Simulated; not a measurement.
Reaction (ligand exchange at a Ga–O bond): `F[SiH](S)[O][GaH2]` + `NBO` → `OB[NH][GaH2]` + `O[SiH](F)S`

Computed with an electronic-structure code on PBE0-D4/def2-TZVP structures; ΔE is electronic, products minus reactants. CCSD(T)/CBS is the MP2 limit (def2-TZVPP, def2-QZVPP) plus CCSD(T) − MP2 in def2-TZVPP, frozen cores. This one scheme is used for every species. DFT in def2-TZVPP. For Ga outer-core shells are correlated without core-valence functions, which leaves a few kJ/mol of doubt a bond. Scalar relativity is left out up to krypton. One conformer a species, not always the lowest. Close contacts that the SMILES don't draw, and that count in the energies: Ga···S 2.65 Å in `F[SiH](S)[O][GaH2]`; Ga···O 2.21 Å in `OB[NH][GaH2]`.

```json
{"species": "`F[SiH](S)[O][GaH2]`", "RPA@PBE/def2-TZVPP energy (Eh)": "-2788.14856"}
{"species": "`NBO`", "RPA@PBE/def2-TZVPP energy (Eh)": "-157.35712"}
{"species": "`OB[NH][GaH2]`", "RPA@PBE/def2-TZVPP energy (Eh)": "-2081.51094"}
{"species": "`O[SiH](F)S`", "RPA@PBE/def2-TZVPP energy (Eh)": "-863.97173"}
```

Question: Work out ΔE.

Answer: ΔE = (-2081.51094) + (-863.97173) − (-2788.14856) − (-157.35712) = 0.02301 Eh = +60.4 kJ/mol. CCSD(T)/CBS gives +59.6 kJ/mol.

Largest T1 diagnostic among the species: 0.013.

Leaving LDA and LC-ωPBE aside and taking each functional with its dispersion term where it has one, the values, not all of them listed here, spread over 9.0 kJ/mol, from CAM-B3LYP-D4 to revPBE-D4. LDA lies −3.7 kJ/mol from PBE without D4. From r2SCAN to r2SCAN0 (25 % exact exchange), in def2-TZVPP and without D4, ΔE moves by −3.7 kJ/mol. In def2-TZVPP, CCSD(T) changes the Hartree–Fock value by +5.9 kJ/mol (the triples alone add +2.2 kJ/mol) and MP2 changes it by +7.4 kJ/mol.

Wall-clock times of runs on species here (7 to 9 atoms): revPBE-D4/def2-TZVPP single point (4 runs), 1.1 to 2.8 s each; PBE0-D4/def2-TZVPP single point (4 runs), 1.8 to 4 s each; MP2/def2-QZVPP single point (3 runs), 14 to 26 s each; PBE0-D4/def2-TZVP vibrational analysis (4 runs), 62 s to 2.4 min each. They ran on 2 to 4 threads of Arm Neoverse V2 or Intel Xeon 6975P-C (where recorded). Some hosts were shared, so the times are rough. The program was a development build.
